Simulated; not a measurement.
System: hydrogen fluoride with 2 CH3OH, C2H9FO2 (charge 0, singlet). 
Geometry from a B3LYP-D3(BJ)/def2-TZVP optimisation:
```xyz
14

F      0.9918    -1.6308    -0.4268
H      0.4530    -1.3170     0.3174
C      1.0924     2.0622    -1.0975
O      0.1473     0.9998    -0.9975
H      1.9457     1.9088    -0.4306
H      0.5787     2.9777    -0.8089
H      1.4546     2.1729    -2.1230
H      0.5852     0.1622    -1.2175
C     -1.8247    -0.8886     1.3485
O     -0.4731    -0.4433     1.2232
H     -2.4363    -0.1282     1.8388
H     -1.8140    -1.7846     1.9661
H     -2.2589    -1.1303     0.3749
H     -0.4338     0.3221     0.6117
```
Charge 0, spin multiplicity 1.

Basis-set convergence of Hartree-Fock and CCSD correlation energies (hartree) with the program. Cores are frozen in the correlated levels unless marked. No spin-orbit coupling. Non-relativistic.

```
basis    functions       E(HF)  E(corr, CCSD)
-------  ---------  ----------  -------------
cc-pVDZ        115  -330.14716       -0.94409
cc-pVTZ        276  -330.25779       -1.17933
cc-pVQZ        545  -330.28393       -1.25635
```

Extrapolating the two largest sets (X = 3 and 4) as X^-3: E(corr) = (64·(-1.25635) - 27·(-1.17933))/37 = -1.3126 Eh, an estimate of the basis-set limit. The largest set recovers 95.7 % of it, the smallest 71.9 %.
